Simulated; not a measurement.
**Nudged elastic band run: CH5ClFGa**

The input (input.yaml):

```yaml
crystal:
  periodic: [false, false, false]
  atoms:
    - { symbol: Ga, position_ang: [-0.261743, -0.092874, 0.506631] }
    - { symbol: C, position_ang: [-0.049824, 0.427942, 2.384381] }
    - { symbol: H, position_ang: [-0.989377, 0.26413, 2.948216] }
    - { symbol: H, position_ang: [0.768217, -0.151812, 2.852515] }
    - { symbol: H, position_ang: [0.204832, 1.505708, 2.440848] }
    - { symbol: Cl, position_ang: [1.708587, -0.811288, -0.412378] }
    - { symbol: H, position_ang: [-1.307627, 0.221372, -0.61879] }
    - { symbol: F, position_ang: [-0.405691, -2.299942, 0.62182] }
    - { symbol: H, position_ang: [0.480526, -2.237535, 0.196256] }
basis:
  gaussian: { orbitals: def2-SVP }
hamiltonian:
  xc: pbe
  dispersion: d4
neb:
  order_check: false
  images: 7
  f_tol: 0.03
  max_iterations: 60
  final_atoms:
    - { symbol: Ga, position_ang: [-0.16257917, -0.63627894, -0.34658491] }
    - { symbol: C, position_ang: [0.03139565, -0.08243936, 2.50630854] }
    - { symbol: H, position_ang: [-0.92398021, 0.47188474, 2.55807504] }
    - { symbol: H, position_ang: [0.48547417, -0.14189004, 3.51394585] }
    - { symbol: H, position_ang: [0.75046679, 0.45231851, 1.85097734] }
    - { symbol: Cl, position_ang: [1.79899732, 0.03321434, -0.94332992] }
    - { symbol: H, position_ang: [-1.46588729, 0.20899681, -0.4355817] }
    - { symbol: F, position_ang: [-0.22271646, -2.35942353, 0.05920514] }
    - { symbol: H, position_ang: [-0.1432708, -1.12068151, 2.15648363] }
  initial_path:
    images:
      - { positions_ang: [[-0.261743, -0.092874, 0.506631], [-0.049824, 0.427942, 2.384381], [-0.989377, 0.26413, 2.948216], [0.768217, -0.151812, 2.852515], [0.204832, 1.505708, 2.440848], [1.708587, -0.811288, -0.412378], [-1.307627, 0.221372, -0.61879], [-0.405691, -2.299942, 0.62182], [0.480526, -2.237535, 0.196256]] }
      - { positions_ang: [[-0.18722015, -0.10213101, 0.37237921], [-0.03378286, 0.35003771, 2.35990389], [-0.99403604, 0.17754372, 2.87877811], [0.7577638, -0.26459494, 2.82495651], [0.23215703, 1.41717928, 2.46861064], [1.77689551, -0.70402198, -0.58714291], [-1.30881979, 0.13628814, -0.6725441], [-0.3936543, -2.20273903, 0.66370617], [0.29859679, -1.9818609, 0.61085148]] }
      - { positions_ang: [[-0.11269729, -0.11138802, 0.23812742], [-0.01774171, 0.27213342, 2.33542678], [-0.99869508, 0.09095743, 2.80934022], [0.74731059, -0.37737787, 2.79739801], [0.25948206, 1.32865056, 2.49637328], [1.84520403, -0.59675595, -0.76190782], [-1.31001258, 0.05120429, -0.72629821], [-0.3816176, -2.10553606, 0.70559234], [0.11666759, -1.72618679, 1.02544696]] }
      - { positions_ang: [[-0.03817444, -0.12064503, 0.10387564], [-0.00170057, 0.19422913, 2.31094967], [-1.00335412, 0.00437115, 2.73990233], [0.73685739, -0.49016081, 2.76983952], [0.28680709, 1.24012184, 2.52413593], [1.91351254, -0.48948993, -0.93667273], [-1.31120537, -0.03387957, -0.78005231], [-0.3695809, -2.00833309, 0.74747851], [-0.06526162, -1.47051269, 1.44004245]] }
      - { positions_ang: [[0.03634842, -0.12990204, -0.03037615], [0.01434058, 0.11632484, 2.28647257], [-1.00801317, -0.08221513, 2.67046444], [0.72640418, -0.60294374, 2.74228102], [0.31413212, 1.15159311, 2.55189857], [1.98182105, -0.3822239, -1.11143764], [-1.31239815, -0.11896342, -0.83380642], [-0.35754421, -1.91113013, 0.78936468], [-0.24719083, -1.21483859, 1.85463793]] }
      - { positions_ang: [[-0.01338348, -0.25649627, -0.10942834], [0.01860435, 0.06663379, 2.34143156], [-0.98700493, 0.05630984, 2.64236709], [0.66617168, -0.48768032, 2.93519723], [0.42321579, 0.97677446, 2.37666826], [1.93611512, -0.27836434, -1.06941071], [-1.35077044, -0.03697337, -0.73425024], [-0.32383727, -2.02320348, 0.6068248], [-0.22121082, -1.19129932, 1.93009935]] }
      - { positions_ang: [[-0.06311538, -0.38309049, -0.18848053], [0.02286811, 0.01694274, 2.39639055], [-0.96599669, 0.1948348, 2.61426974], [0.60593918, -0.37241689, 3.12811344], [0.53229946, 0.80195581, 2.20143796], [1.89040919, -0.17450478, -1.02738378], [-1.38914272, 0.04501669, -0.63469406], [-0.29013033, -2.13527683, 0.42428491], [-0.19523082, -1.16776005, 2.00556078]] }
      - { positions_ang: [[-0.11284727, -0.50968472, -0.26753272], [0.02713188, -0.03274831, 2.45134955], [-0.94498845, 0.33335977, 2.58617239], [0.54570667, -0.25715346, 3.32102964], [0.64138312, 0.62713716, 2.02620765], [1.84470326, -0.07064522, -0.98535685], [-1.42751501, 0.12700675, -0.53513788], [-0.2564234, -2.24735018, 0.24174502], [-0.16925081, -1.14422078, 2.0810222]] }
      - { positions_ang: [[-0.16257917, -0.63627894, -0.34658491], [0.03139565, -0.08243936, 2.50630854], [-0.92398021, 0.47188474, 2.55807504], [0.48547417, -0.14189004, 3.51394585], [0.75046679, 0.45231851, 1.85097734], [1.79899732, 0.03321434, -0.94332992], [-1.46588729, 0.20899681, -0.4355817], [-0.22271646, -2.35942353, 0.05920514], [-0.1432708, -1.12068151, 2.15648363]] }
```

Run as:

```bash
$ dft run input.yaml --threads 2 --pin off --max-ram 3072MiB --backend cpu --events-out ev --progress --plain --runs-dir out
```

Output, in part (warnings, iteration lines, the closing report on the highest movable image, with atoms numbered from 0):

```
NEB end point (image 0): max|allowed force component| = 1.486e-2 eV/Å (the criterion of neb.relax_end_points is 1.000e-2)
NEB end point (image 8): max|allowed force component| = 1.588e-2 eV/Å (the criterion of neb.relax_end_points is 1.000e-2)
NEB iter   1: max|band force component| = 2.558e1 eV/Å  barrier→ = 4.0985 eV  barrier← = 4.6869 eV  Δτ_max = 0.2000 Å  (243 SCF iters)
NEB iter   2: max|band force component| = 2.598e0 eV/Å  barrier→ = 0.9826 eV  barrier← = 1.5710 eV  Δτ_max = 0.2000 Å  (226 SCF iters)
NEB iter   3: max|band force component| = 1.612e0 eV/Å  barrier→ = 0.7626 eV  barrier← = 1.3510 eV  Δτ_max = 0.2000 Å  (210 SCF iters)
NEB iter   4: max|band force component| = 7.723e-1 eV/Å  barrier→ = 0.5505 eV  barrier← = 1.1389 eV  Δτ_max = 0.1331 Å  (192 SCF iters)
NEB iter   5: max|band force component| = 1.037e0 eV/Å  barrier→ = 0.5017 eV  barrier← = 1.0901 eV  Δτ_max = 0.0675 Å  (191 SCF iters)
NEB iter   6: max|band force component| = 1.169e0 eV/Å  barrier→ = 0.5708 eV  barrier← = 1.1592 eV  CI = image 5  Δτ_max = 0.1359 Å  (192 SCF iters)
NEB iter   7: max|band force component| = 1.049e0 eV/Å  barrier→ = 0.6691 eV  barrier← = 1.2575 eV  CI = image 5  Δτ_max = 0.0781 Å  (195 SCF iters)
NEB iter   8: max|band force component| = 2.511e-1 eV/Å  barrier→ = 0.6503 eV  barrier← = 1.2387 eV  CI = image 5  Δτ_max = 0.0390 Å  (191 SCF iters)
NEB iter   9: max|band force component| = 1.001e-1 eV/Å  barrier→ = 0.6438 eV  barrier← = 1.2322 eV  CI = image 5  Δτ_max = 0.0472 Å  (192 SCF iters)
NEB iter  10: max|band force component| = 9.768e-2 eV/Å  barrier→ = 0.6416 eV  barrier← = 1.2300 eV  CI = image 5  Δτ_max = 0.0715 Å  (190 SCF iters)
NEB iter  11: max|band force component| = 1.516e-1 eV/Å  barrier→ = 0.6391 eV  barrier← = 1.2274 eV  CI = image 5  Δτ_max = 0.0360 Å  (190 SCF iters)
NEB iter  12: max|band force component| = 7.637e-2 eV/Å  barrier→ = 0.6376 eV  barrier← = 1.2260 eV  CI = image 5  Δτ_max = 0.0615 Å  (191 SCF iters)
NEB iter  13: max|band force component| = 3.167e-2 eV/Å  barrier→ = 0.6357 eV  barrier← = 1.2241 eV  CI = image 5  Δτ_max = 0.0548 Å  (194 SCF iters)
NEB iter  14: max|band force component| = 4.397e-2 eV/Å  barrier→ = 0.6345 eV  barrier← = 1.2229 eV  CI = image 5  Δτ_max = 0.0274 Å  (191 SCF iters)
NEB iter  15: max|band force component| = 4.189e-2 eV/Å  barrier→ = 0.6340 eV  barrier← = 1.2224 eV  CI = image 5  Δτ_max = 0.0274 Å  (195 SCF iters)
NEB iter  16: max|band force component| = 2.536e-2 eV/Å  barrier→ = 0.6335 eV  barrier← = 1.2219 eV  CI = image 5  Δτ_max = 0.0218 Å  (189 SCF iters)
NEB iter  17: max|band force component| = 5.920e-2 eV/Å  barrier→ = 0.6332 eV  barrier← = 1.2216 eV  CI = image 5  Δτ_max = 0.0275 Å  (30 SCF iters)
NEB iter  18: max|band force component| = 3.423e-2 eV/Å  barrier→ = 0.6330 eV  barrier← = 1.2214 eV  CI = image 5  Δτ_max = 0.0369 Å  (194 SCF iters)
NEB iter  19: max|band force component| = 7.409e-3 eV/Å  barrier→ = 0.6329 eV  barrier← = 1.2213 eV  CI = image 5  Δτ_max = 0.0000 Å  (389 SCF iters)
Total energy: -68706.57584963 eV, -2524.9200914840 hartree
Atom 0 at    -0.142850    -0.304040     0.077496 Å, force    -0.001766     0.000947    -0.000779 eV/Å
Atom 1 at     0.001598    -0.000657     2.190330 Å, force     0.001923     0.001367    -0.001008 eV/Å
Atom 2 at    -0.948343     0.500846     2.457831 Å, force     0.000595     0.001695     0.001140 eV/Å
Atom 3 at     0.257302    -0.663432     3.051583 Å, force    -0.004213    -0.000586     0.001699 eV/Å
Atom 4 at     0.835697     0.729140     2.161504 Å, force     0.000187    -0.002268    -0.000513 eV/Å
Atom 5 at     1.777118     0.071392    -0.858058 Å, force    -0.000132     0.000537    -0.000090 eV/Å
Atom 6 at    -1.500141     0.011590    -0.622848 Å, force    -0.000168    -0.000970     0.000007 eV/Å
Atom 7 at    -0.103681    -2.177768     0.826719 Å, force     0.000447     0.000774     0.001239 eV/Å
Atom 8 at    -0.028801    -1.341371     1.634943 Å, force     0.003128    -0.001497    -0.001696 eV/Å
Dipole moment:    -0.279319     0.198695     0.489639 e Å
```

It converged. The band force fell under the threshold earlier too, but the program's further tests of the path sent the band on. A vibrational analysis at the climbing image gives one clearly imaginary mode, 835i cm⁻¹: a first-order saddle point. The orbitals stay closed-shell, which can raise the energy where a bond breaks towards radicals; this wasn't checked here.

Final band (atoms are numbered from 1 in the order of the input):

```
image  path coordinate (Å)  energy (kJ/mol)  Ga1–C2 (Å)  F8–H9 (Å)  C2–H9 (Å)
    0                 0.00              0.0        1.96       0.99       3.49
    1                 0.70             11.8        1.96       0.96       3.21
    2                 1.41             28.8        1.97       0.94       2.96
    3                 2.11             31.9        1.99       0.94       2.46
    4                 2.82             35.0        2.01       0.96       2.08
    5                 3.52             61.1        2.14       1.17       1.45
    6                 4.07            -10.2        2.43       1.66       1.15
    7                 4.62            -51.9        2.78       2.10       1.11
    8                 5.17            -56.8        2.91       2.44       1.11
```

Time of the run: 4.5 min on 2 threads of Intel(R) Xeon(R) Platinum 8259CL CPU @ 2.50GHz (Skylake/Cascade Lake), with other jobs on the host, peak memory 0.18 GiB.
